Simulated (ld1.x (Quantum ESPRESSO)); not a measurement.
## Configuration tests for arsenic (RRKJ)

arsenic (As), norm-conserving RRKJ (Kleinman–Bylander form), made with ld1.x (Quantum ESPRESSO) 7.5 (PBE, scalar-relativistic). Core [Ar] 3d10, reference 4s1 4p4. Waves: 4s (bound): rc 1.35 bohr; 4p (bound): rc 2.05 bohr. Local part: all-electron potential smoothed inside 1.25 bohr (lloc = -1). Core correction: none.

Energies are relative to the spin-unpolarised reference configuration 4s1 4p4; without spin polarisation the order of configurations can differ from experiment. Not all tests gave a result: 2 of 7 tests not solved or not reliable. Left out of the table: 4s2 4p1 (solver errors, printed error -48.9 eV); 4s1 4p0 (solver errors, printed error -4.9 eV). The frozen-core shift is the all-electron ΔE with the core orbitals held at their reference shape minus the fully relaxed ΔE.

```csv
valence configuration,charge,ΔE all-electron (eV),error AE − PS (meV),frozen-core shift (meV)
4s2 4p3,0,-9.417,+3.1,+7.2
4s2 4p2,+1,-0.268,+1.3,+2.5
4s2 4p2.5,+0.5,-5.862,+3.8,+4.6
4s1 4p3,+1,9.839,-8.6,+4.7
4s0 4p5,0,9.639,+3.4,+8.0
```

Levels in the configuration 4s0 4p5:

```csv
level,all-electron (eV),pseudo (eV)
4p,-6.433,-6.430
```

ld1.x printed “convergence not achieved” for 1 of the counted tests; its residual had stalled under 1e-8, short of the target of 1e-14.

Note: ghost state, extra bound levels that the all-electron valence spectrum of the same l lacks: s at -20.0 eV. A true bound ghost makes a file unfit for plane-wave use.

The calculation behind this took 4 s (wall time) on one thread (processor not recorded).
